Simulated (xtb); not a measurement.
hexamethyldisiloxane (C6H18OSi2), SMILES C[Si](C)(C)O[Si](C)(C)C. All values are semi-empirical tight-binding results from xtb (GFN2-xTB unless named), good for trends rather than for accurate numbers. Coordinates come from a GFN2-xTB optimisation. Other conformers were not sampled.

Optimised geometry:

Bond lengths (Å): C1–Si2 1.903, C1–H10 1.085, C1–H11 1.086, C1–H12 1.086, Si2–C3 1.905, Si2–C4 1.905, Si2–O5 1.633, C3–H13 1.085, C3–H14 1.086, C3–H15 1.086, C4–H16 1.085, C4–H17 1.086, C4–H18 1.086, O5–Si6 1.633, Si6–C7 1.903, Si6–C8 1.905, Si6–C9 1.905, C7–H19 1.086, C7–H20 1.085, C7–H21 1.086, C8–H22 1.085, C8–H23 1.086, C8–H24 1.086, C9–H25 1.085, C9–H26 1.086, C9–H27 1.086. Angles (°): Si2–C1–H10 111.3, Si2–C1–H11 111.3, Si2–C1–H12 111.3, H10–C1–H11 107.7, H10–C1–H12 107.7, H11–C1–H12 107.5, C1–Si2–C3 111.3, C1–Si2–C4 111.3, C1–Si2–O5 106.0, C3–Si2–C4 110.4, C3–Si2–O5 108.8, C4–Si2–O5 108.8, Si2–C3–H13 111.7, Si2–C3–H14 111.2, Si2–C3–H15 111.1, H13–C3–H14 107.6, H13–C3–H15 107.6, H14–C3–H15 107.4, Si2–C4–H16 111.7, Si2–C4–H17 111.2, Si2–C4–H18 111.1, H16–C4–H17 107.6, H16–C4–H18 107.6, H17–C4–H18 107.4, Si2–O5–Si6 157.7, O5–Si6–C7 106.0, O5–Si6–C8 108.8, O5–Si6–C9 108.8, C7–Si6–C8 111.3, C7–Si6–C9 111.3, C8–Si6–C9 110.5, Si6–C7–H19 111.3, Si6–C7–H20 111.3, Si6–C7–H21 111.3, H19–C7–H20 107.7, H19–C7–H21 107.5, H20–C7–H21 107.7, Si6–C8–H22 111.7, Si6–C8–H23 111.1, Si6–C8–H24 111.2, H22–C8–H23 107.6, H22–C8–H24 107.6, H23–C8–H24 107.4, Si6–C9–H25 111.7, Si6–C9–H26 111.1, Si6–C9–H27 111.2, H25–C9–H26 107.6, H25–C9–H27 107.6, H26–C9–H27 107.4.

The geometry has at least one imaginary mode, so it is a saddle point at that level.

```yaml
point_group_as_xtb_finds_it: C2
orbital_gap: 6.34 eV
dipole_moment: 0.39 D
static polarisability (D4 model): 133.9 bohr³
solvation energy, GFN2-xTB/ALPB(water): -1.0 kcal/mol
solvation energy, GFN2-xTB/ALPB(octanol): -6.3 kcal/mol
```

Question: Give the atomic charges and the Wiberg bond orders between heavy atoms. (Estimate from the structure and the level; the computed values follow.)

Answer: charges (e) C1 -0.21, Si2 0.55, C3 -0.21, C4 -0.21, O5 -0.42, Si6 0.55, C7 -0.21, C8 -0.21, C9 -0.21, H10 0.03, H11 0.04, H12 0.04, H13 0.03, H14 0.03, H15 0.03, H16 0.03, H17 0.03, H18 0.03, H19 0.04, H20 0.03, H21 0.04, H22 0.03, H23 0.03, H24 0.03, H25 0.03, H26 0.03, H27 0.03. Bond orders C1–Si2 0.88, Si2–C3 0.88, Si2–C4 0.88, Si2–O5 1.08, O5–Si6 1.08, Si6–C7 0.88, Si6–C8 0.88, Si6–C9 0.88.
